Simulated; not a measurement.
Species: Cm43+. Configuration: [Kr] 4d10 4f7.

All-electron calculation, non-relativistic Kohn-Sham, LDA (Slater exchange, Perdew-Wang correlation), spin-unpolarised, spherical densities, point nucleus; relativity is left out, which matters for an element this heavy. Program: a radial shooting solver on a logarithmic mesh with Libxc functionals.

Energy parts (eV):
part                       energy
total                  -742724.35
kinetic                 742585.02
electron-nucleus      -1664866.87
Hartree                 189990.93
exchange-correlation    -10433.43

Orbitals (lengths in bohr, moments of r in powers of bohr; r(max) is where P^2 peaks; r(90%) holds 90 % of the orbital's charge):
orbital,occ.,eigenvalue (eV),r(max),r(90%)
1s,2,-111430.3,0.01046,0.0280
2s,2,-20930.11,0.05653,0.101
2p,6,-20339.87,0.04371,0.0893
3s,2,-6603.732,0.1520,0.236
3p,6,-6315.250,0.1422,0.228
3d,10,-5776.844,0.1106,0.204
4s,2,-2809.106,0.3218,0.467
4p,6,-2673.705,0.3170,0.467
4d,10,-2424.088,0.3013,0.462
4f,7,-2090.849,0.2469,0.435

The highest occupied level is 4f at -2090.8 eV. The density falls to 0.001 e/bohr^3 at r = 0.94 bohr. For comparison, the ionisation energy in NIST's Atomic Spectra Database is 2060 eV (theoretical). In exact Kohn-Sham theory the highest level is minus the ionisation energy, but local and semilocal functionals leave it too shallow, through self-interaction and a potential that decays too fast; potentials with the right tail come closer. The electron density at the nucleus is 6.382e+05 e/bohr^3. Summed over all electrons, <r^2> = 3.247 bohr^2, which gives a Langevin (diamagnetic) susceptibility term of -2.57 x 10^-6 cm^3/mol. Virial ratio -V/T = 2.00019.

Beside tabulated values, note that spin-unpolarised runs miss the spin-polarisation part of the exchange energy of open shells.

The calculation behind this took 0.08 s of wall time on one thread (processor not recorded).
